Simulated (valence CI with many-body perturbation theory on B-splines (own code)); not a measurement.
E1 transitions of Fm LXXXVIII

Calculated by valence CI with perturbative core correlation (CI+MBPT): three valence electrons over a frozen Dirac-Fock core [Ne], radial functions for each j: 11 s, 11 p, 10 d, 8 f, 5 g, 2 h, with the one-electron correlation potential Σ1, the two-electron term Σ2, the three-electron term Σ3, Breit, model QED; selected CI, second order for the rest, scaled by the run's own slope (own B-spline code, finite nucleus).

No measured spectrum was set against this ion. As an estimate, large intervals hold to a few tenths of a per cent, small ones and those within an open d or f shell to about a per cent.

Lines 1 to 50 of 579 in falling wavelength, among levels below 59213 × 10³ cm⁻¹, chosen from the strongest by gf and those to the six lowest levels. Wavelengths and rates use the calculated energies. Electric multipoles are in the length gauge, E1 and E2 with the static RPA response of the core. Weak lines are less certain than strong ones. Lines between different terms over intervals too small for the method are left out, as are lines whose strength nearly cancels. The highest levels of a list are the least certain.

Levels are named by their leading jj configuration (3d3/2^4 stands for four electrons in 3d with j = 3/2), which in mixed levels can hold well under half, so a name can repeat and another be missing. Letters in brackets count levels of one name in rising energy.

```csv
λ vac (Å),Upper,Lower,A (s⁻¹),S (a.u.) with core polarisation,S without
114.2,(3p1/2^2 4p1/2) J=1/2,(3p1/2^2 4s) J=1/2,2.28e+10,3.35e-02,3.36e-02
108.7,(3s 3p1/2 4p1/2) J=3/2,(3s 3p1/2 4s) J=3/2,1.42e+10,3.58e-02,3.59e-02
100.4,(3s^2 4p1/2) J=1/2,(3s^2 4s) J=1/2,3.04e+10,3.04e-02,3.05e-02
88.47,(3s 3p1/2 4p1/2) J=1/2 [b],(3s 3p1/2 4s) J=3/2,3.96e+10,2.71e-02,2.72e-02
53.35,(3s 3p1/2 3p3/2) J=3/2 [a],(3s^2 3p3/2) J=3/2,3.92e+09,1.17e-03,1.19e-03
48.41,(3s 3p1/2 3d3/2) J=3/2 [a],(3s 3p1/2 3p3/2) J=3/2 [b],1.95e+09,4.36e-04,4.40e-04
47.61,(3s 3p1/2 3p3/2) J=5/2,(3s^2 3p3/2) J=3/2,3.56e+10,1.14e-02,1.15e-02
47.41,(3s 3p1/2 3d5/2) J=7/2,(3s^2 3d5/2) J=5/2,5.15e+10,2.17e-02,2.19e-02
46.49,(3p1/2 3d5/2^2) J=9/2,(3s 3d5/2^2) J=7/2,6.93e+10,3.43e-02,3.48e-02
46.43,(3p1/2 3d3/2 3d5/2) J=9/2,(3s 3d3/2 3d5/2) J=7/2 [a],3.36e+10,1.66e-02,1.68e-02
45.55,(3p1/2 3d5/2^2) J=5/2,(3s 3d5/2^2) J=3/2,5.91e+10,1.65e-02,1.67e-02
44.62,(3s 3p1/2 3d3/2) J=3/2 [a],(3s 3p1/2 3p3/2) J=5/2,5.19e+09,9.11e-04,9.23e-04
44.56,(3p1/2 3p3/2 3d3/2) J=7/2,(3s 3p3/2 3d3/2) J=7/2,3.85e+10,1.34e-02,1.36e-02
44.11,(3s 3p1/2^2) J=1/2,(3s^2 3p1/2) J=1/2,9.18e+10,7.77e-03,7.87e-03
43.94,(3s 3p1/2 3p3/2) J=3/2 [b],(3s^2 3p3/2) J=3/2,5.77e+10,9.67e-03,9.78e-03
43.27,(3s 3p1/2 3d3/2) J=5/2,(3s 3p1/2 3p3/2) J=3/2 [b],2.60e+10,6.23e-03,6.31e-03
43.16,(3p1/2^2 3p3/2) J=3/2,(3s 3p1/2 3p3/2) J=3/2 [b],8.10e+10,1.28e-02,1.30e-02
43.08,(3p1/2 3d5/2^2) J=3/2,(3s 3d5/2^2) J=5/2,9.12e+10,1.44e-02,1.46e-02
42.71,(3p1/2^2 3d5/2) J=5/2,(3s 3p1/2 3d5/2) J=3/2,7.06e+10,1.63e-02,1.65e-02
42.36,(3p1/2 3d5/2^2) J=5/2,(3s 3d5/2^2) J=5/2,6.48e+10,1.46e-02,1.48e-02
42.28,(3p1/2 3p3/2 3d5/2) J=3/2 [a],(3s 3p3/2 3d5/2) J=5/2 [a],8.77e+10,1.31e-02,1.32e-02
42.28,(3p1/2 3d5/2^2) J=7/2,(3s 3d5/2^2) J=9/2,8.99e+10,2.68e-02,2.72e-02
42.22,(3p1/2 3p3/2 3d3/2) J=5/2 [a],(3s 3p3/2 3d3/2) J=5/2 [a],6.54e+10,1.46e-02,1.48e-02
42.11,(3p1/2^2 3d5/2) J=5/2,(3s 3p1/2 3d5/2) J=5/2 [b],7.34e+10,1.62e-02,1.64e-02
42.06,(3p1/2 3d3/2 3d5/2) J=7/2 [b],(3s 3d3/2 3d5/2) J=9/2,8.20e+10,2.41e-02,2.44e-02
41.62,(3p1/2^2 4p1/2) J=1/2,(3s 3p1/2 4p1/2) J=3/2,1.82e+11,1.30e-02,1.31e-02
41.06,(3p1/2 3d5/2^2) J=9/2,(3s 3d5/2^2) J=9/2,5.75e+10,1.96e-02,1.99e-02
40.63,(3s 3p1/2 3p3/2) J=1/2,(3s^2 3p3/2) J=3/2,6.87e+10,4.55e-03,4.60e-03
40.53,(3s 3p1/2 3d3/2) J=3/2 [a],(3s 3p1/2 3p3/2) J=3/2 [a],2.14e+10,2.82e-03,2.85e-03
40.52,(3p1/2 3p3/2^2) J=3/2,(3s 3p3/2^2) J=5/2,1.10e+11,1.45e-02,1.46e-02
40.42,(3p1/2 3p3/2 3d5/2) J=5/2 [b],(3s 3p3/2 3d5/2) J=7/2 [a],7.28e+10,1.42e-02,1.44e-02
40.38,(3p1/2^2 3d3/2) J=3/2,(3p1/2^2 3p3/2) J=3/2,9.81e+10,1.28e-02,1.29e-02
40.28,(3p1/2^2 3d3/2) J=3/2,(3s 3p1/2 3d3/2) J=5/2,1.50e+11,1.94e-02,1.96e-02
40.22,(3s 3p1/2 3d3/2) J=5/2,(3s 3p1/2 3p3/2) J=5/2,1.86e+10,3.58e-03,3.61e-03
40.12,(3p1/2^2 3p3/2) J=3/2,(3s 3p1/2 3p3/2) J=5/2,1.23e+11,1.57e-02,1.59e-02
40.09,(3p1/2 3p3/2 3d5/2) J=7/2 [a],(3s 3p3/2 3d5/2) J=9/2,1.05e+11,2.67e-02,2.70e-02
40.05,(3p1/2 3p3/2 3d3/2) J=5/2 [b],(3s 3p3/2 3d3/2) J=7/2,1.10e+11,2.09e-02,2.12e-02
40.05,(3p1/2^2 3d5/2) J=5/2,(3s 3p1/2 3d5/2) J=7/2,1.38e+11,2.62e-02,2.65e-02
39.33,(3p1/2 3p3/2 3d5/2) J=9/2,(3s 3p3/2 3d5/2) J=9/2,7.33e+10,2.20e-02,2.23e-02
38.09,(3p1/2 3d3/2 3d5/2) J=9/2,(3p1/2 3p3/2 3d5/2) J=9/2,5.92e+10,1.61e-02,1.63e-02
37.63,(3s 3p1/2 3d3/2) J=1/2,(3s 3p1/2 3p3/2) J=3/2 [b],6.16e+09,3.24e-04,3.29e-04
36.78,(3p1/2^2 3p3/2) J=3/2,(3s 3p1/2 3p3/2) J=3/2 [a],1.84e+10,1.81e-03,1.83e-03
35.41,(3s 3p1/2 3d3/2) J=3/2 [b],(3s 3p1/2 3p3/2) J=3/2 [b],2.30e+09,2.01e-04,2.03e-04
35.03,(3s^2 3d3/2) J=3/2,(3s^2 3p3/2) J=3/2,3.72e+08,3.15e-05,3.25e-05
33.34,(3s 3p1/2 3d3/2) J=3/2 [b],(3s 3p1/2 3p3/2) J=5/2,2.96e+10,2.17e-03,2.20e-03
32.69,(3s 3p1/2 3d3/2) J=1/2,(3s 3p1/2 3p3/2) J=3/2 [a],1.17e+10,4.04e-04,4.08e-04
31.00,(3s 3p1/2 3d3/2) J=3/2 [b],(3s 3p1/2 3p3/2) J=3/2 [a],1.23e+08,7.21e-06,7.07e-06
21.23,(3p1/2 3d5/2^2) J=9/2,(3s 3d3/2 3d5/2) J=7/2 [b],1.72e+11,8.14e-03,8.20e-03
21.21,(3p3/2 3d5/2^2) J=5/2 [a],(3p3/2^2 3d5/2) J=3/2,3.68e+11,1.04e-02,1.05e-02
20.63,(3p1/2 3p3/2 3d5/2) J=9/2,(3s 3p3/2 3d3/2) J=7/2,1.41e+11,6.13e-03,6.18e-03
```

A run of the calculation behind this took 68 s of wall time on one thread of Arm Neoverse V1. The host was shared with other jobs, which can slow a run.
